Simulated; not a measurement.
Reactions of C$_{2}$H$_{6}$FInO, SMILES `C[CH2][In]([OH])[F]`.

Isolated molecules relaxed with PBE0-D4/def2-TZVP; ΔE leaves out vibrations. CCSD(T)/CBS is the MP2 limit (def2-TZVPP, def2-QZVPP) plus CCSD(T) − MP2 in def2-TZVPP, frozen cores. This one scheme is used for every species, atoms too. No spin–orbit coupling; open shells (•) take unrestricted orbitals. Spin–orbit coupling would lower the free atoms: a little for F. def2 core potentials past Kr. Bonds to In are less sure, by a few kJ/mol each and by 10 to 20 or more in all where they break to atoms, as the def2 sets lack core-valence functions. One conformer a species, not always the lowest.

(1) Order these by ΔE at CCSD(T)/CBS, lowest first. (An estimate is asked.)
A. `C[CH2][In]([OH])[F]` + HCl → `C[CH2][In]([OH])[Cl]` + H–F
B. `C[CH2][In]([OH])[F]` + H₂O → `C[CH2][In]([OH])[OH]` + H–F
C. `C[CH2][In]([OH])[F]` + HCl → `C[CH2][In]([F])[Cl]` + H₂O
D. `C[CH2][In]([OH])[F]` → F• + `C[CH2][In][OH]`•
E. `C[CH2][In]([OH])[F]` + H₂ → `[OH][InH][F]` + ethane
F. `C[CH2][In]([OH])[F]` → `C[CH2][In][F]`• + `[OH]`•
G. `C[CH2][In]([OH])[F]` + H₂ → `C[CH2][InH][OH]` + H–F
H. `C[CH2][In]([OH])[F]` + H₂ → `C[CH2][InH][F]` + H₂O

Largest T1 diagnostic: 0.018, for `C[CH2][In][OH]`•.

Results:

(1) C (-93.9 kJ/mol), A (-60.4 kJ/mol), E (-36.1 kJ/mol), H (+9.4 kJ/mol), B (+31.7 kJ/mol), G (+51.5 kJ/mol), F (+376.0 kJ/mol), D (+485.9 kJ/mol).

Wall-clock times of runs on species here (2 to 12 atoms): CCSD(T)/def2-QZVPP single point (7 runs), 0.15 s to 4.8 min each on 2 threads, plus one NVIDIA H100 GPU for one of the runs; PBE0-D4/def2-TZVP vibrational analysis (14 runs), 0.15 s to 3.6 min each on 2 to 4 threads. They ran on various AMD EPYC, Arm Neoverse and Intel Xeon processors (where recorded). Some hosts and some GPUs were shared, so the times are rough. The program was a development build.
